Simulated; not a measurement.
Results of a calculation; reference values are marked as such.
Species: Db II. Configuration: [Rn] 5f14 6d2 7s2 (the NIST ground configuration). Code: a radial shooting solver on a logarithmic mesh with Libxc functionals. Model: scalar-relativistic Kohn-Sham, PBE, spin-polarised, spherical densities, finite nucleus; open shells are filled with parallel spins first (spin-orbit coupling, left out, can overturn this in heavy ions); Fermi nuclear charge, rms radius 5.96 fm (estimated from 0.836 A^(1/3) + 0.57 fm).

Normalised radial functions P(r) = r R(r), r in bohr:

```
   r/bohr * 6p down, o 5f up, + 7s down (the largest magnitude, 1.16, reaches the edge; | marks zero, & curves that meet)
 0.002419                             &+
 0.002839                             &+
 0.003332                             o&
 0.003941                             o&
 0.004625                             o&
 0.005428                             o&
  0.00642                             o&
 0.007534                             o+*
 0.008842                             o+*
  0.01038                             &  *
  0.01227                             &  *
   0.0144                            +o   *
   0.0169                            +o   *
  0.01999                            +o   *
  0.02346                           + o    *
  0.02754                           + o   *
  0.03231                           + o   *
  0.03822                            +|o *
  0.04486                            +|&
  0.05264                            *+ o
  0.06227                          *  |+ o
  0.07307                        *    | + o
  0.08575                       *     |  +  o
   0.1006                       *     | +     o
    0.119                         *   |+        o
   0.1397                            +*            o
   0.1639                          +  |   *         o
   0.1939                         +   |       *      o
   0.2276                          +  |        *   o
   0.2671                            +|     *  o
   0.3134                             |*+o
   0.3707                      * o    |   +
   0.4351                o *          |    +
   0.5105         o       *           |  +
   0.6039    o                 *     +|
   0.7087  o                     +    |*
   0.8317   o                  +      |          *
    0.976      o               +      |                  *
    1.155           o             +   |                      *
    1.355               o             |+                     *
     1.59                   o         |      +            *
    1.881                       o     |           +  *
    2.207                         o   |         *    +
     2.59                           o |     *         +
     3.04                            o|  *           +
    3.596                             o*          +
     4.22                             &        +
    4.952                             &    +
    5.858                             &  +
    6.874                             &+
    8.067                             &+
    9.466                             &
     11.2                             &
    13.14                             &
```

6p down: eigenvalue -45.091 eV, 4 radial nodes at r = 0.0497, 0.141, 0.317, 0.695 bohr, <r> = 1.40 bohr, 90 % of the charge inside 2.02 bohr. 5f up: eigenvalue -32.336 eV, 1 radial node at r = 0.338 bohr, <r> = 0.900 bohr, 90 % of the charge inside 1.40 bohr. 7s down: eigenvalue -12.759 eV, 6 radial nodes at r = 0.0118, 0.0505, 0.131, 0.283, 0.584, 1.32 bohr, <r> = 2.93 bohr, 90 % of the charge inside 4.26 bohr.

Run time: the calculation behind this took 0.51 s on one thread (processor not recorded).
